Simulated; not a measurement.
The numbers below are computed, except where a source is named.
All-electron atom: Os3+ in [Xe] 4f14 5d5 (the NIST ground configuration).

Level of theory: scalar-relativistic Kohn-Sham, exchange-only PBE, spin-polarised, spherical densities, point nucleus; open shells are filled with parallel spins first (spin-orbit coupling, left out, can overturn this in heavy ions) (a radial shooting solver on a logarithmic mesh with Libxc functionals).

Energy parts (hartree):
part                   energy
total             -17247.5571
kinetic            19126.2009
electron-nucleus  -42677.3724
Hartree             6636.5868
exchange            -332.9724

Orbitals (lengths in bohr, moments of r in powers of bohr; <r^-3> diverges for s and p1/2; r(max) is where P^2 peaks; r(90%) holds 90 % of the orbital's charge):
1s up: occ. 1; eigenvalue (hartree) -2716.216; r(90%) 0.0323; r(max) 0.01102; <r^4> 5.116e-07
1s down: occ. 1; eigenvalue (hartree) -2716.217; r(90%) 0.0323; r(max) 0.01102; <r^4> 5.116e-07
2s up: occ. 1; eigenvalue (hartree) -473.9499; r(90%) 0.116; r(max) 0.06338; <r^4> 0.00007619
2s down: occ. 1; eigenvalue (hartree) -473.9384; r(90%) 0.116; r(max) 0.06338; <r^4> 0.00007619
2p up: occ. 3; eigenvalue (hartree) -412.7834; r(90%) 0.110; r(max) 0.05219; <r^4> 0.00006063; <r^-3> 21900
2p down: occ. 3; eigenvalue (hartree) -412.7742; r(90%) 0.110; r(max) 0.05219; <r^4> 0.00006063; <r^-3> 21910
3s up: occ. 1; eigenvalue (hartree) -111.1137; r(90%) 0.284; r(max) 0.1787; <r^4> 0.002782
3s down: occ. 1; eigenvalue (hartree) -111.1102; r(90%) 0.284; r(max) 0.1787; <r^4> 0.002781
3p up: occ. 3; eigenvalue (hartree) -93.15893; r(90%) 0.291; r(max) 0.1774; <r^4> 0.003019; <r^-3> 4936
3p down: occ. 3; eigenvalue (hartree) -93.15488; r(90%) 0.291; r(max) 0.1774; <r^4> 0.003018; <r^-3> 4936
3d up: occ. 5; eigenvalue (hartree) -73.11995; r(90%) 0.273; r(max) 0.1444; <r^4> 0.002326; <r^-3> 626.0
3d down: occ. 5; eigenvalue (hartree) -73.11216; r(90%) 0.273; r(max) 0.1444; <r^4> 0.002326; <r^-3> 625.9
4s up: occ. 1; eigenvalue (hartree) -24.29504; r(90%) 0.619; r(max) 0.4047; <r^4> 0.06413
4s down: occ. 1; eigenvalue (hartree) -24.28432; r(90%) 0.619; r(max) 0.4047; <r^4> 0.06412
4p up: occ. 3; eigenvalue (hartree) -18.40703; r(90%) 0.667; r(max) 0.4251; <r^4> 0.08568; <r^-3> 1163
4p down: occ. 3; eigenvalue (hartree) -18.39702; r(90%) 0.667; r(max) 0.4251; <r^4> 0.08557; <r^-3> 1163
4d up: occ. 5; eigenvalue (hartree) -11.10374; r(90%) 0.732; r(max) 0.4345; <r^4> 0.1231; <r^-3> 127.3
4d down: occ. 5; eigenvalue (hartree) -11.09174; r(90%) 0.731; r(max) 0.4346; <r^4> 0.1224; <r^-3> 127.3
4f up: occ. 7; eigenvalue (hartree) -2.99233; r(90%) 0.913; r(max) 0.4056; <r^4> 0.3285; <r^-3> 22.86
4f down: occ. 7; eigenvalue (hartree) -2.96995; r(90%) 0.902; r(max) 0.4054; <r^4> 0.3089; <r^-3> 23.05
5s up: occ. 1; eigenvalue (hartree) -4.48196; r(90%) 1.44; r(max) 0.9154; <r^4> 1.891
5s down: occ. 1; eigenvalue (hartree) -4.37652; r(90%) 1.43; r(max) 0.9095; <r^4> 1.820
5p up: occ. 3; eigenvalue (hartree) -2.99031; r(90%) 1.69; r(max) 1.033; <r^4> 3.550; <r^-3> 179.7
5p down: occ. 3; eigenvalue (hartree) -2.85394; r(90%) 1.68; r(max) 1.023; <r^4> 3.433; <r^-3> 186.8
5d up: occ. 5; eigenvalue (hartree) -1.30629; r(90%) 2.44; r(max) 1.331; <r^4> 15.17; <r^-3> 11.07
5d down: occ. 0; eigenvalue (hartree) -1.14420; r(90%) 2.50; r(max) 1.314; <r^4> 16.60; <r^-3> 11.20
6s up: occ. 0; eigenvalue (hartree) -1.13936; r(90%) 3.50; r(max) 2.223; <r^4> 64.57
6s down: occ. 0; eigenvalue (hartree) -1.01769; r(90%) 3.59; r(max) 2.267; <r^4> 71.54
6p up: occ. 0; eigenvalue (hartree) -0.82780; r(90%) 4.25; r(max) 2.706; <r^4> 139.6; <r^-3> 26.22

The highest occupied level is 5d up at -35.546 eV. Summed over all electrons, <r^2> = 37.16 bohr^2, which gives a Langevin (diamagnetic) susceptibility term of -29.4 x 10^-6 cm^3/mol. For comparison, the ionisation energy in NIST's Atomic Spectra Database is 41 eV (theoretical). In exact Kohn-Sham theory the highest level is minus the ionisation energy, but local and semilocal functionals leave it too shallow, through self-interaction and a potential that decays too fast; potentials with the right tail come closer. The density falls to 0.001 e/bohr^3 at r = 3.41 bohr. Spin moment in Bohr magnetons: 5.

The run behind this took 0.58 s of wall time on one thread (processor not recorded).
